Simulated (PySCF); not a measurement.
Geometry:
```json
{"atom": "C1", "x (Å)": "-1.693", "y (Å)": "-1.033", "z (Å)": "-0.894"}
{"atom": "C2", "x (Å)": "-1.113", "y (Å)": "0.164", "z (Å)": "-0.128"}
{"atom": "C3", "x (Å)": "-1.318", "y (Å)": "1.450", "z (Å)": "-0.942"}
{"atom": "C4", "x (Å)": "-1.882", "y (Å)": "0.305", "z (Å)": "1.189"}
{"atom": "C5", "x (Å)": "0.377", "y (Å)": "-0.056", "z (Å)": "0.086"}
{"atom": "C6", "x (Å)": "0.958", "y (Å)": "-0.117", "z (Å)": "1.347"}
{"atom": "C7", "x (Å)": "2.320", "y (Å)": "-0.317", "z (Å)": "1.499"}
{"atom": "C8", "x (Å)": "3.136", "y (Å)": "-0.460", "z (Å)": "0.393"}
{"atom": "C9", "x (Å)": "2.573", "y (Å)": "-0.402", "z (Å)": "-0.870"}
{"atom": "C10", "x (Å)": "1.214", "y (Å)": "-0.202", "z (Å)": "-1.018"}
{"atom": "H11", "x (Å)": "-1.239", "y (Å)": "-1.132", "z (Å)": "-1.876"}
{"atom": "H12", "x (Å)": "-1.516", "y (Å)": "-1.954", "z (Å)": "-0.343"}
{"atom": "H13", "x (Å)": "-2.766", "y (Å)": "-0.909", "z (Å)": "-1.027"}
{"atom": "H14", "x (Å)": "-0.874", "y (Å)": "2.298", "z (Å)": "-0.424"}
{"atom": "H15", "x (Å)": "-2.380", "y (Å)": "1.644", "z (Å)": "-1.076"}
{"atom": "H16", "x (Å)": "-0.860", "y (Å)": "1.374", "z (Å)": "-1.924"}
{"atom": "H17", "x (Å)": "-2.938", "y (Å)": "0.460", "z (Å)": "0.979"}
{"atom": "H18", "x (Å)": "-1.524", "y (Å)": "1.159", "z (Å)": "1.761"}
{"atom": "H19", "x (Å)": "-1.789", "y (Å)": "-0.594", "z (Å)": "1.794"}
{"atom": "H20", "x (Å)": "0.356", "y (Å)": "-0.010", "z (Å)": "2.235"}
{"atom": "H21", "x (Å)": "2.744", "y (Å)": "-0.360", "z (Å)": "2.493"}
{"atom": "H22", "x (Å)": "4.199", "y (Å)": "-0.615", "z (Å)": "0.512"}
{"atom": "H23", "x (Å)": "3.197", "y (Å)": "-0.512", "z (Å)": "-1.746"}
{"atom": "H24", "x (Å)": "0.804", "y (Å)": "-0.162", "z (Å)": "-2.016"}
```

Theory: PBE0/pcSseg-1 with gauge-including orbitals, GFN2-xTB geometry, in PySCF 2.14 (one computed conformer, equivalent nuclei averaged, isolated molecule, relativity neglected).

References, each an isolated molecule treated in the same way: ¹³C (σref 186.93) vs TMS.

Task: Do the ¹³C shifts follow the atomic charges (in e)? Tabulate both.

Result: 
| atoms | hybridisation | δ (ppm) | σ para (ppm) | Hirshfeld | IAO | Mulliken | ESP-fitted |
| --- | --- | --- | --- | --- | --- | --- | --- |
| C5 | sp2 | 156.4 | -231 | +0.01 | +0.01 | -0.07 | +0.11 |
| C7/C9 | sp2 | 133.7 | -200 | -0.05 | -0.15 | -0.07 | -0.09 |
| C8 | sp2 | 131.1 | -199 | -0.06 | -0.16 | -0.07 | -0.19 |
| C6/C10 | sp2 | 130.7 | -195 | -0.05 | -0.16 | -0.06 | -0.28 |
| C2 | sp3 | 36.5 | -91 | +0.03 | +0.05 | -0.59 | +0.60 |
| C1/C3/C4 | sp3 | 33.3 | -95 | -0.12 | -0.41 | -0.14 | -0.54 |

Correlation coefficients of δ with charge over these carbons: Hirshfeld +0.18, IAO +0.29, Mulliken +0.70, ESP-fitted -0.12; with the paramagnetic shielding -1.00. Among the 4 sp2 carbons alone: Hirshfeld +1.00, IAO +1.00, Mulliken -0.61, ESP-fitted +0.92. With so few points, grouped by hybridisation, these coefficients are fragile. Charge is one influence among several: hybridisation and low-lying excitations act through the paramagnetic term.

Shifts are as computed. Against solution values, carbons near 30 ppm lie about +3 ppm off and those near 130 ppm about +5 ppm. Of 1211 compounds with measured shifts, 218 miss one by over three times the rms of a fit or turn the order of signals round; such compounds aren't used in these exercises.

The PBE0/pcSseg-1 NMR shielding run behind this (24 atoms in its input) took 1.7 min of wall time on one thread (processor not recorded).
